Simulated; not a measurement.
Reaction (formal exchange of groups at a C–Ga bond): `O[CH2][Ga]([OH])[F]` + `C1COCOC1` → `OCC1OCCCO1` + `[OH][GaH][F]`

Calculated with an electronic-structure code (gas phase, PBE0-D4/def2-TZVP geometries, no zero-point term in ΔE). CBS: MP2 limit from def2 TZ/QZ plus the TZ coupled-cluster correction, frozen cores. Functionals use def2-TZVPP. B3LYP here is the variant with VWN-RPA as its local correlation; programs differ in this. For Ga outer-core shells are correlated without core-valence functions, which leaves a few kJ/mol of doubt a bond. Scalar relativity is left out up to krypton. One conformer a species, not always the lowest.

CCSD(T)/CBS gives -7.5 kJ/mol.

(1) Another level gave -5.4 kJ/mol. Which?
A. SCS-MP2/def2-TZVPP
B. PBE0-D4/def2-TZVPP
C. B3LYP/def2-TZVPP
D. PBE/def2-TZVPP

Largest T1 diagnostic among the species: 0.015.

Results:

(1) B. PBE0-D4 -5.4, SCS-MP2/def2-TZVPP -9.7, B3LYP -0.1, PBE 4.6 kJ/mol.

From PBE to PBE0 (25 % exact exchange), in def2-TZVPP and without D4, ΔE moves by −8.1 kJ/mol. In def2-TZVPP, CCSD(T) changes the Hartree–Fock value by +11.4 kJ/mol (the triples alone add +1.4 kJ/mol) and MP2 changes it by +12.7 kJ/mol.

CCSD(T)/CBS has its own doubt, a few kJ/mol and more with outer-core shells, so smaller differences from it don't rank the levels.

Wall-clock times of runs on species here (5 to 18 atoms): PBE0-D4/def2-TZVPP single point (4 runs), 1.4 to 7 s each on 2 to 4 threads, plus one NVIDIA H100 GPU for 2 of the runs; PBE0-D4/def2-TZVP vibrational analysis, 46 s on 2 threads. They ran on AMD EPYC 7R13 or Arm Neoverse V2 (where recorded). Some hosts and some GPUs were shared, so the times are rough. The program was a development build.
